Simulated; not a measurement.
Species: Ts. Configuration: [Rn] 5f14 6d9 7s2 7p5 7d1 (a chosen configuration; the ground configuration is not known). Method: Dirac Kohn-Sham, Wu-Cohen GGA, spin-unpolarised, spherical densities, point nucleus; open shells fill j = l - 1/2 first; computed with a radial shooting solver on a logarithmic mesh with Libxc functionals.

Normalised radial functions P(r) = r R(r) (large component), r in bohr:

| r | 6d3/2 | 7d3/2 | 7d5/2 |
|---|---|---|---|
| 0.003027 | 0.0015 | 0.0002 | 0.0001 |
| 0.004304 | 0.0032 | 0.0004 | 0.0002 |
| 0.00612 | 0.0068 | 0.0009 | 0.0004 |
| 0.008702 | 0.0146 | 0.0020 | 0.0010 |
| 0.01247 | 0.0314 | 0.0043 | 0.0024 |
| 0.01774 | 0.0639 | 0.0086 | 0.0054 |
| 0.02522 | 0.1208 | 0.0163 | 0.0112 |
| 0.03614 | 0.2048 | 0.0277 | 0.0205 |
| 0.05139 | 0.2793 | 0.0378 | 0.0303 |
| 0.07308 | 0.2563 | 0.0346 | 0.0311 |
| 0.1039 | 0.0366 | 0.0048 | 0.0099 |
| 0.1489 | -0.3007 | -0.0408 | -0.0294 |
| 0.2118 | -0.3333 | -0.0446 | -0.0410 |
| 0.3011 | 0.1617 | 0.0230 | 0.0100 |
| 0.4316 | 0.5570 | 0.0742 | 0.0624 |
| 0.6137 | 0.0647 | 0.0021 | 0.0151 |
| 0.8727 | -0.7888 | -0.1083 | -0.0827 |
| 1.241 | -1.0199 | -0.0968 | -0.0941 |
| 1.779 | -0.6155 | 0.0533 | 0.0170 |
| 2.529 | -0.2066 | 0.2245 | 0.1656 |
| 3.596 | -0.0363 | 0.3305 | 0.2757 |
| 5.154 | -0.0026 | 0.3479 | 0.3186 |
| 7.329 | -0.0001 | 0.3226 | 0.3247 |
| 10.42 | 0.0000 | 0.2464 | 0.2719 |
| 14.82 | 0.0000 | 0.1233 | 0.1510 |
| 21.24 | 0.0000 | 0.0373 | 0.0521 |
| 30.2 | 0.0000 | 0.0056 | 0.0093 |

6d3/2: eigenvalue -40.868 eV, 3 radial nodes at r = 0.108, 0.275, 0.630 bohr, <r> = 1.29 bohr, 90 % of the charge inside 1.88 bohr. 7d3/2: eigenvalue -0.611 eV, 4 radial nodes at r = 0.108, 0.273, 0.617, 1.60 bohr, <r> = 7.48 bohr, 90 % of the charge inside 12.3 bohr. 7d5/2 (empty): eigenvalue -0.507 eV, 4 radial nodes at r = 0.114, 0.286, 0.648, 1.71 bohr, <r> = 8.44 bohr, 90 % of the charge inside 13.7 bohr.

Run time: the calculation behind this needed 0.32 s (wall time) on one thread (processor not recorded).
